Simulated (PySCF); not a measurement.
## Lu(III) with different ligands

Computed with PySCF 2.14.0, PBE0, def2-SVP on the ligands, density fitting, scalar-relativistic core potentials, no spin-orbit coupling, vacuum. The metal has lcecp-1-SVP with ECP60. Each complex is relaxed within the symmetry of a template of the same shape. Distances are means of the shortest metal–ligand contacts, charges and spins Mulliken's; removal energies are rigid, with the ligand's formal charge and no counterpoise, so too large; for an anion taken off a cation in vacuum most of it is the attraction of opposite charges, and multiply charged cations can part far more cheaply with an electron moved from ligand to metal. lcecp potentials hold a fixed number of 4f electrons in the core, out of states, spins and gaps. Ligands: NC cyanide bound by N.

```json
{"complex": "Lu(CN)3", "point group": "D3h", "M–first ligand (Å)": "2.291", "charge on M (e)": "1.34", "dipole (D)": "0.00", "removal of one first-named ligand (eV)": "9.23", "strongest infrared band, degenerate modes summed (cm⁻¹)": "2290", "unstable modes (below −25 cm⁻¹)": "0"}
{"complex": "Lu(CH3)3", "point group": "C3", "M–first ligand (Å)": "2.320", "charge on M (e)": "1.06", "dipole (D)": "3.49", "removal of one first-named ligand (eV)": "9.74", "strongest infrared band, degenerate modes summed (cm⁻¹)": "–", "unstable modes (below −25 cm⁻¹)": "not given"}
{"complex": "Lu(NH2)3", "point group": "Cs, nearly D3h", "M–first ligand (Å)": "2.125", "charge on M (e)": "0.85", "dipole (D)": "0.08", "removal of one first-named ligand (eV)": "11.03", "strongest infrared band, degenerate modes summed (cm⁻¹)": "535", "unstable modes (below −25 cm⁻¹)": "0"}
{"complex": "Lu(SH)3", "point group": "C3, nearly C3h", "M–first ligand (Å)": "2.523", "charge on M (e)": "0.78", "dipole (D)": "0.03", "removal of one first-named ligand (eV)": "9.41", "strongest infrared band, degenerate modes summed (cm⁻¹)": "319", "unstable modes (below −25 cm⁻¹)": "0"}
{"complex": "Lu(HCS2)3", "point group": "D3", "M–first ligand (Å)": "2.729", "charge on M (e)": "1.02", "dipole (D)": "0.00", "removal of one first-named ligand (eV)": "8.11", "strongest infrared band, degenerate modes summed (cm⁻¹)": "1021", "unstable modes (below −25 cm⁻¹)": "0"}
{"complex": "Lu(NC)3", "point group": "D3h", "M–first ligand (Å)": "2.143", "charge on M (e)": "1.31", "dipole (D)": "0.00", "removal of one first-named ligand (eV)": "9.34", "strongest infrared band, degenerate modes summed (cm⁻¹)": "2137", "unstable modes (below −25 cm⁻¹)": "0"}
```

Problem. A further member has point group D3h, M–first ligand (Å) 1.997, charge on M (e) 1.01, dipole (D) 0.02, removal of one first-named ligand (eV) 11.61, strongest infrared band, degenerate modes summed (cm⁻¹) 363, unstable modes (below −25 cm⁻¹) 0. Which complex is it?

Solution. Lu(OH)3. The answer isn't unique; the calculation gave this one.

Moved off a saddle point of the template and relaxed again: Lu(CH3)3, Lu(NH2)3, Lu(SH)3. One start shape was tried for each, so a minimum needn't be the lowest isomer.

Time and hardware: 27 timed runs behind this (inputs of 7 to 13 atoms) took 0.4 s to 6.6 min of wall time each (median 26 s), on 2 to 4 threads of various AMD EPYC, Arm Neoverse and Intel Xeon processors. The hosts were shared, so the times are rough.
